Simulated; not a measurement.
Species: Ra31+. Configuration: [Kr] 4d10 4f11 (the NIST ground configuration). Calculated with a radial shooting solver on a logarithmic mesh with Libxc functionals: Dirac Kohn-Sham, PBE, spin-unpolarised, spherical densities, point nucleus; open shells are shared between the two j in proportion to 2j + 1.

Spin-orbit splittings of the eigenvalues, e(l+1/2) - e(l-1/2), with zeta = 2 splitting/(2l+1) and mean radii in bohr:

shell  occ.  splitting (eV)  zeta (eV)  <r> j=l-1/2  <r> j=l+1/2
2p        6            3079       2053      0.04919      0.05887
3p        6           704.2      469.4       0.1477       0.1651
3d       10           146.3      58.51       0.1427       0.1478
4p        6           189.1      126.0       0.3355       0.3676
4d       10           36.41      14.56       0.3624       0.3717
4f       11           9.769      2.791       0.3536       0.3578
5p        0           62.90      41.94       0.6511       0.6963

Time and hardware: the run behind this took 0.15 s of wall time on one thread (processor not recorded).
